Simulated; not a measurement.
`[CH3][GaH][CH2]O` and `C[CH2][GaH][CH3]` differ in one atom or group.

PBE0-D4/def2-TZVP geometries, multiplicity 1. Each molecule was computed in one conformer, which needn't be the lowest.

Scalar relativity is left out up to krypton.

| property | `[CH3][GaH][CH2]O` |
| --- | --- |
| LUMO energy (PBE0/def2-TZVPP) / eV | -1.16 |
| size of the dipole moment (B3LYP/def2-TZVPP) / D | 1.43 |
| size of the dipole moment (PBE/def2-TZVPP) / D | 1.35 |
| HOMO energy (ωB97M-V/def2-TZVPP) / eV | -9.11 |
| zero-point energy (PBE0-D4/def2-TZVP) / kJ/mol | 218.0 |
| HOMO–LUMO gap (B3LYP/def2-TZVPP) / eV | 5.17 |

(1) Give the same properties after the change, and the shifts. (An estimate is asked.)

Answers

(1) The calculation gave: 
```csv
property,`C[CH2][GaH][CH3]`,shift
LUMO energy (PBE0/def2-TZVPP) / eV,-0.94,0.22
size of the dipole moment (B3LYP/def2-TZVPP) / D,0.57,-0.86
size of the dipole moment (PBE/def2-TZVPP) / D,0.61,-0.74
HOMO energy (ωB97M-V/def2-TZVPP) / eV,-9.44,-0.33
zero-point energy (PBE0-D4/def2-TZVP) / kJ/mol,279.4,61.4
HOMO–LUMO gap (B3LYP/def2-TZVPP) / eV,5.80,0.63
```

With PBE0 the HOMO falls by 0.40 eV and the LUMO rises by 0.22 eV, so the gap widens by about 0.62 eV. PBE moves the HOMO by -0.59 eV and ωB97M-V by -0.33 eV. The zero-point energy changes by 61.4 kJ/mol with +6 modes. Dipoles are sizes alone; their direction can turn.

B3LYP here is the variant with VWN-RPA as its local correlation; programs differ in this.

Positive LUMOs are unbound, so they and the gaps depend on the basis.

Wall-clock times of runs on species here (11 to 13 atoms): PBE0-D4/def2-TZVPP single point (2 runs), 2.8 to 4.5 s each; B97M-V/def2-TZVPP single point (2 runs), 8.5 to 15 s each; wB97M-V/def2-TZVPP single point (2 runs), 11 to 18 s each; PBE0-D4/def2-TZVP relaxation (2 runs), 42 s to 4.6 min each; PBE0-D4/def2-TZVP vibrational analysis (2 runs), 2.6 to 3.7 min each. They ran on 4 threads of Arm Neoverse N1 (where recorded). Some hosts were shared, and the program was a development build.
